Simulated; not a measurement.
Results of a calculation; reference values are marked as such.
Ga3+, configuration [Ar] 3d10.

Level of theory: Dirac Kohn-Sham, BLYP, spin-unpolarised, spherical densities, finite nucleus; Fermi nuclear charge, rms radius 3.9973 fm (a radial shooting solver on a logarithmic mesh with Libxc functionals).

Energy parts (eV):
| part | energy |
|---|---|
| total | -52851.286 |
| kinetic | 53903.646 |
| electron-nucleus | -126570.103 |
| Hartree | 21860.384 |
| exchange-correlation | -2045.214 |

Orbitals (lengths in bohr, moments of r in powers of bohr; <r^-3> diverges for s and p1/2; r(max) is where P^2 peaks):
[
 {"orbital": "1s1/2", "occ.": "2", "eigenvalue (eV)": "-10263.96", "r(max)": "0.03178", "<1/r>": "31.30", "<r^-3>": "-", "small-component weight": "1.26e-02"},
 {"orbital": "2s1/2", "occ.": "2", "eigenvalue (eV)": "-1295.574", "r(max)": "0.1825", "<1/r>": "6.884", "<r^-3>": "-", "small-component weight": "2.41e-03"},
 {"orbital": "2p1/2", "occ.": "2", "eigenvalue (eV)": "-1151.066", "r(max)": "0.1444", "<1/r>": "6.846", "<r^-3>": "-", "small-component weight": "2.40e-03"},
 {"orbital": "2p3/2", "occ.": "4", "eigenvalue (eV)": "-1123.379", "r(max)": "0.1473", "<1/r>": "6.670", "<r^-3>": "861.4", "small-component weight": "2.36e-03"},
 {"orbital": "3s1/2", "occ.": "2", "eigenvalue (eV)": "-181.5047", "r(max)": "0.5646", "<1/r>": "2.192", "<r^-3>": "-", "small-component weight": "5.45e-04"},
 {"orbital": "3p1/2", "occ.": "2", "eigenvalue (eV)": "-134.7928", "r(max)": "0.5612", "<1/r>": "2.063", "<r^-3>": "-", "small-component weight": "4.95e-04"},
 {"orbital": "3p3/2", "occ.": "4", "eigenvalue (eV)": "-131.1583", "r(max)": "0.5696", "<1/r>": "2.020", "<r^-3>": "113.9", "small-component weight": "4.83e-04"},
 {"orbital": "3d3/2", "occ.": "4", "eigenvalue (eV)": "-52.7541", "r(max)": "0.5306", "<1/r>": "1.677", "<r^-3>": "12.16", "small-component weight": "3.53e-04"},
 {"orbital": "3d5/2", "occ.": "6", "eigenvalue (eV)": "-52.2824", "r(max)": "0.5335", "<1/r>": "1.666", "<r^-3>": "11.82", "small-component weight": "3.50e-04"},
 {"orbital": "4s1/2", "occ.": "0", "eigenvalue (eV)": "-36.9802", "r(max)": "1.721", "<1/r>": "0.6668", "<r^-3>": "-", "small-component weight": "7.80e-05"},
 {"orbital": "4p1/2", "occ.": "0", "eigenvalue (eV)": "-27.8937", "r(max)": "1.984", "<1/r>": "0.5698", "<r^-3>": "-", "small-component weight": "5.99e-05"},
 {"orbital": "4p3/2", "occ.": "0", "eigenvalue (eV)": "-27.5843", "r(max)": "2.009", "<1/r>": "0.5631", "<r^-3>": "9.813", "small-component weight": "5.91e-05"}
]

The highest occupied level is 3d5/2 at -52.282 eV. The density falls to 0.001 e/bohr^3 at r = 2.59 bohr. Summed over all electrons, <r^2> = 12.61 bohr^2, which gives a Langevin (diamagnetic) susceptibility term of -9.99 x 10^-6 cm^3/mol. For comparison, the ionisation energy in NIST's Atomic Spectra Database is 63.24 eV (measured). In exact Kohn-Sham theory the highest level is minus the ionisation energy, but local and semilocal functionals leave it too shallow, through self-interaction and a potential that decays too fast; potentials with the right tail come closer.

Time and hardware: the calculation behind this needed 0.15 s on one thread (processor not recorded).
